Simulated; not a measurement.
Neutral hydrogen, 1 electrons, occupied as 1s1 (the NIST ground configuration). Method: non-relativistic Kohn-Sham, PBEsol, spin-polarised, spherical densities, point nucleus; open shells are filled with parallel spins first; computed with a radial shooting solver on a logarithmic mesh with Libxc functionals.

Radial electron density D(r) = 4 pi r^2 rho(r):

```
   r/bohr * D(r) (the largest magnitude, 0.522, reaches the edge; | marks zero)
  0.07925 | *
  0.08585 |  *
  0.09226 |  *
  0.09995 |  *
   0.1074 |   *
   0.1164 |   *
    0.125 |    *
   0.1355 |     *
   0.1467 |      *
   0.1577 |       *
   0.1708 |        *
   0.1836 |         *
   0.1989 |          *
   0.2137 |           *
   0.2315 |             *
   0.2488 |               *
   0.2695 |                 *
   0.2896 |                  *
   0.3138 |                     *
   0.3372 |                       *
   0.3653 |                         *
   0.3957 |                            *
   0.4252 |                               *
   0.4606 |                                  *
    0.495 |                                    *
   0.5363 |                                       *
   0.5763 |                                          *
   0.6243 |                                             *
   0.6709 |                                               *
   0.7268 |                                                 *
    0.781 |                                                   *
   0.8461 |                                                     *
   0.9166 |                                                      *
    0.985 |                                                      *
    1.067 |                                                      *
    1.147 |                                                     *
    1.242 |                                                   *
    1.335 |                                                 *
    1.446 |                                              *
    1.554 |                                           *
    1.684 |                                       *
    1.809 |                                    *
     1.96 |                               *
    2.106 |                           *
    2.282 |                      *
    2.472 |                  *
    2.656 |              *
    2.877 |           *
    3.092 |        *
     3.35 |      *
      3.6 |    *
      3.9 |  *
    4.191 | *
     4.54 |*
    4.879 |*
    5.285 |*
     5.68 *
    6.153 *
```

D(r) has 1 maximum, at r = 1.00 bohr.

Time and hardware: the run behind this needed 0.05 s of wall time on one thread (processor not recorded).
